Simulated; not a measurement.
Cm XCI, 6 electrons, occupied as [He] 2s2 2p2. All-electron calculation, scalar-relativistic Kohn-Sham, r2SCAN, spin-polarised, spherical densities, finite nucleus; open shells are filled with parallel spins first (spin-orbit coupling, left out, can overturn this in heavy ions); meta-GGA in the generalised Kohn-Sham scheme; Fermi nuclear charge, rms radius 5.8153 fm. Program: a radial shooting solver on a logarithmic mesh with Libxc functionals.

Normalised radial functions P(r) = r R(r), r in bohr:

```
   r/bohr * 1s up, o 2p down (the largest magnitude, 7.74, reaches the edge; | marks zero, & curves that meet)
 0.001452 |o                            *
 0.001745 |o                                *
 0.002097 |o                                   *
 0.002521 |o                                       *
  0.00303 | o                                         *
 0.003672 |  o                                            *
 0.004413 |  o                                               *
 0.005305 |    o                                               *
 0.006377 |     o                                                *
 0.007665 |       o                                              *
 0.009287 |         o                                           *
  0.01116 |            o                                      *
  0.01342 |               o                              *
  0.01613 |                  o                      *
  0.01954 |                      o           *
  0.02349 |                         o*
  0.02824 |                   *        o
  0.03394 |            *                 o
   0.0408 |       *                      o
  0.04943 |   *                        o
  0.05942 | *                      o
  0.07142 |*                  o
  0.08585 *             o
   0.1032 *        o
    0.125 *   o
   0.1503 * o
   0.1807 *o
```

1s up: eigenvalue -140722 eV, 0 radial nodes, <r> = 0.0128 bohr, 90 % of the charge inside 0.0238 bohr. 2p down (empty): eigenvalue -30600 eV, 0 radial nodes, <r> = 0.0489 bohr, 90 % of the charge inside 0.0796 bohr.

The run behind this took 0.06 s of wall time on one thread (processor not recorded).
